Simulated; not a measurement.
The numbers below are computed, except where a source is named.
Ra V, 84 electrons, occupied as [Hg] 6p4. Level of theory: scalar-relativistic Kohn-Sham, LDA (Slater exchange, VWN5 correlation), spin-polarised, spherical densities, finite nucleus; open shells are filled with parallel spins first (spin-orbit coupling, left out, can overturn this in heavy ions); Fermi nuclear charge, rms radius 5.7211 fm (a radial shooting solver on a logarithmic mesh with Libxc functionals).

Local quantities along the radius. ELF = 1/(1 + alpha^2) is the electron localisation function; alpha = (tau - tau_W)/tau_unif compares the Pauli kinetic energy density with that of the uniform gas (summed over spins); s = |grad rho|/(2 (3 pi^2)^(1/3) rho^(4/3)) is the reduced gradient. tau is taken from the large components.

r (bohr)	ELF	alpha	s
0.0008861	1.000	0.02081	0.9819
0.001191	0.999	0.02327	0.8514
0.001602	0.999	0.02699	0.7556
0.002154	0.999	0.03279	0.6894
0.002872	0.998	0.04193	0.6499
0.003862	0.997	0.05814	0.6329
0.005192	0.992	0.08861	0.6392
0.006981	0.978	0.1516	0.6681
0.009385	0.920	0.2943	0.7129
0.01252	0.728	0.6111	0.7401
0.01683	0.421	1.173	0.6582
0.02263	0.346	1.374	0.4223
0.03042	0.555	0.8959	0.2821
0.0409	0.736	0.5984	0.3404
0.05455	0.656	0.7248	0.4562
0.07334	0.375	1.292	0.4100
0.09861	0.479	1.044	0.2089
0.1326	0.707	0.6431	0.3111
0.1768	0.484	1.033	0.4723
0.2377	0.348	1.370	0.2030
0.3196	0.697	0.6586	0.2416
0.4297	0.589	0.8354	0.5032
0.5777	0.318	1.463	0.4515
0.7706	0.622	0.7792	0.3676
1.036	0.556	0.8931	0.6026
1.393	0.382	1.272	0.6667
1.873	0.635	0.7578	0.8002
2.518	0.651	0.7327	1.598
3.358	0.211	1.935	4.123
4.515	0.006	13.07	15.52

On this mesh the ELF has minima near r = 0.020, 0.085, 0.21, 0.58, 1.4 bohr, which separate the shells, and maxima near 0.041 (0.74), 0.13 (0.71), 0.37 (0.71), 0.90 (0.65), 2.2 (0.70).

The run behind this took 0.27 s of wall time on one thread of Arm Neoverse V2. The host was shared with other jobs, which can slow a run.
